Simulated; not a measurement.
Final energies of [BClH]+ in kcal/mol relative to the state "singlet", each level at its own relaxed geometry (unnamed code in def2-TZVP; open shells unrestricted; singlets unrestricted at PBE, unrestricted at r2SCAN, unrestricted at B3LYP (VWN5), unrestricted at PBE0). A few starts can't show that the lowest structure is among them.

The multiplicity alone is fixed; the levels may sit in different spatial states of the open shells.

The structure taken as zero, at PBE0/def2-TZVP:

```xyz
3

B     -0.1377    -0.0075    -0.0033
Cl     1.4492     0.0780     0.0357
H     -1.3113    -0.0706    -0.0323
```
Charge +1, spin multiplicity 1.

```tsv
state	ends at PBE0 as	PBE	r2SCAN	B3LYP (VWN5)	PBE0
triplet	bonds of the start, bent, 87° (Cs)	102.5	101.0	106.9	?
singlet	bonds of the start, linear (C∞v)	0.0	0.0	0.0	0.0
```

Estimate the withheld PBE0 energies.


- triplet, PBE0: 104.8
